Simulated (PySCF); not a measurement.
# Th⁶⁰⁺: ionisation energy

Th⁶⁰⁺ [Ar] 3d10 4s2 → Th⁶¹⁺ [Ar] 3d10 4s1 [4s1/2^1, M_J = 1/2], as a difference of total energies. Computed with PySCF 2.14 in an even-tempered Gaussian basis (16 s from 11 bohr⁻², ratio 2.8; 13 p from 14 bohr⁻², ratio 2.8; 8 d from 24 bohr⁻², ratio 2.8; 4 f from 54 bohr⁻², ratio 3), with the two-component X2C-1e Hamiltonian. Correlated levels: [Ne] frozen; the 72 highest virtual spinors dropped. "Screened" scales the spin-orbit matrix elements by Boettger's factors to mimic the two-electron term; Breit and QED terms are absent.

| method | ionisation energy (eV) |
| --- | --- |
| GHF (spin-free) | 4211.4 |
| GMP2 (spin-free) | 4214.2 |
| GHF (screened spin-orbit) | 4210.3 |
| GMP2 (screened spin-orbit) | 4213.3 |

How much does correlation contribute at GMP2 (screened spin-orbit)?

4213.3 − (4210.3) = 3.0 eV, measured against GHF (screened spin-orbit).

Breit and QED terms and the two-electron picture change are absent.

For comparison: 4230 ± 10 eV (theoretical estimate listed by NIST; NIST Atomic Spectra Database, ionization energies).
